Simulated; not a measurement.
Trend from O+ to Po+: ionisation energy by Delta-SCF between NIST ground configurations, and size. Method: scalar-relativistic Kohn-Sham, r2SCAN, spin-polarised, spherical densities, finite nucleus; open shells are filled with parallel spins first (spin-orbit coupling, left out, can overturn this in heavy ions); meta-GGA in the generalised Kohn-Sham scheme; Fermi nuclear charge, rms radius of each element as measured or else 0.836 A^(1/3) + 0.57 fm; computed with a radial shooting solver on a logarithmic mesh with Libxc functionals.

| species | configuration | IE (eV) | NIST (eV) | kind | outermost | <r> outermost (bohr) | r at 0.001 e/bohr^3 (bohr) |
|---|---|---|---|---|---|---|---|
| O+ | [He] 2s2 2p3 | 36.322 | 35.121 | exp. | 2s | 1.12 | 2.82 |
| S+ | [Ne] 3s2 3p3 | 23.842 | 23.338 | exp. | 3p | 1.87 | 3.66 |
| Se+ | [Ar] 3d10 4s2 4p3 | 21.792 | 21.20 | exp. | 4p | 2.09 | 3.86 |
| Te+ | [Kr] 4d10 5s2 5p3 | 19.152 | 18.6 | exp. | 5p | 2.45 | 4.21 |
| Po+ | [Hg] 6p3 | 18.173 | 19 | semi-emp. | 6p | 2.59 | 4.31 |

Reference values: NIST Atomic Spectra Database (exp. = measured, semi-emp. = semi-empirical, theory = theoretical value adopted there). Open shells are spherical and high-spin; term and fine-structure splittings are not resolved. Spin-orbit splitting is averaged out at the scalar-relativistic level.

Cost: 10 timed runs behind this needed 0.08 to 0.24 s of wall time each (median 0.14 s), on one thread (processor not recorded).
